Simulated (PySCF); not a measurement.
Spinor energies of Th(52+) (thorium, charge +52)

Start: [Kr] 4d2; 4d3/2 filled at m_j = +1/2, +3/2. Calculated with PySCF 2.14 in an uncontracted even-tempered set (16 s from 8 bohr⁻², ratio 2.8; 14 p from 10 bohr⁻², ratio 2.8; 9 d from 10 bohr⁻², ratio 2.8; 3 f from 38 bohr⁻², ratio 3): generalised Hartree-Fock with the X2C-1e Hamiltonian and a Gaussian nucleus; one run each with spin-orbit coupling (SO) switched off, then screened by Boettger's factors.

```csv
spinor shell,electrons,"ε, spin-free (eV)","ε, screened SO (eV)",weight of nominal j (screened SO),"rms radius, screened SO (bohr)"
1s1/2,2,-113094.9,-113023.2,1.000,0.0158
2s1/2,2,-23389.7,-23365.1,1.000,0.0639
2p1/2,2,-20073.3,-22598.2,1.000,0.0536
2p3/2,4,-20073.3,-19154.6,1.000,0.0629
3s1/2,2,-7907.1,-7897.7,1.000,0.161
3p1/2,2,-6959.0,-7558.0,1.000,0.153
3p3/2,4,-6959.0,-6732.1,1.000,0.171
3d3/2,4,-6109.6,-6209.4,1.000,0.148
3d5/2,6,-6109.6,-6034.7,1.000,0.152
4s1/2,2,-3645.0,-3641.4,1.000,0.338
4p1/2,2,-3296.9,-3499.5,1.000,0.331
4d3/2,2,-2985.7,-3015.5,0.999,0.340
```

(1) Where does 4p3/2 lie, and what is the 4p spin-orbit splitting (screened SO)?

```tsv
quantity	spin-free	screened SO
E (hartree)	-24410.91354	-24485.93903
M_J	2	2
⟨J²⟩	8.001	6.005
⟨L²⟩	12.001	10.200
⟨S²⟩	2.000	1.668
```

Each row is a mean over spinors that exchange with the open shell spreads, by up to 22.198 eV (4p1/2).

Breit and QED terms are absent; they matter most for the inner s and p1/2 levels.

Densities and radii are taken from the X2C orbitals without a picture-change correction, which distorts them close to the nucleus.

Without spin-orbit coupling the j labels of p, d and f shells carry no meaning; the spin-free column gives the mean over the occupied spinors of each nl shell, and its ⟨J²⟩ belongs to a mixture of degenerate components.

Answers

(1) At -3218.7 eV, 280.75 eV above 4p1/2.

Of two timed runs behind this, the shorter took 7.3 s of wall time and the longer 20 s, on one thread of Arm Neoverse V1. The hosts were shared, so the times are rough. Work shared with other runs, such as the integrals, isn't counted.
